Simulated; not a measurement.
`[F][InH][CH2]O[SiH3]` + `N#CO` → `N#C[O][InH][F]` + `CO[SiH3]`  (ligand exchange at the In–C bond)

Computed with an electronic-structure code on PBE0-D4/def2-TZVP structures; ΔE is electronic, products minus reactants. CCSD(T)/CBS adds triple-zeta CCSD(T) − MP2 to the extrapolated MP2 energy (def2 sets, frozen cores). This one scheme is used for every species. Functionals use def2-TZVPP. def2 core potentials past Kr. For In outer-core shells are correlated without core-valence functions, which leaves a few kJ/mol of doubt a bond. Each species was taken in one conformer, which may not be the lowest.

Is it downhill or uphill in electronic energy at CCSD(T)/CBS, and by how much? (Best estimate.)

The calculation gave: Downhill: ΔE = -88.4 kJ/mol.

What do these levels give: r2SCAN, RPA@PBE/def2-TZVPP, HF/def2-SVP, MP2/def2-TZVPP, HF/CBS(def2), MP2/CBS(def2)? (An estimate is asked.)

The calculation gave: r2SCAN -92.6, RPA@PBE/def2-TZVPP -88.1, HF/def2-SVP -127.2, MP2/def2-TZVPP -90.9, HF/CBS(def2) -129.4, MP2/CBS(def2) -89.2 kJ/mol.

Largest T1 diagnostic among the species: 0.017.

From PBE to PBE0 (25 % exact exchange), in def2-TZVPP and without D4, ΔE moves by −4.1 kJ/mol. At CCSD(T), def2-SVP lies −14.0 kJ/mol from the extrapolated value and def2-TZVPP −1.6 kJ/mol.

Wall-clock times of runs on species here (4 to 11 atoms): PBE0-D4/def2-TZVPP single point (4 runs), 2.6 to 4.1 s each; PBE0-D4/def2-TZVP vibrational analysis (4 runs), 22 s to 3 min each. They ran on 2 to 4 threads of various AMD EPYC, Arm Neoverse and Intel Xeon processors (where recorded). Some hosts were shared with other jobs. The program was a development build.
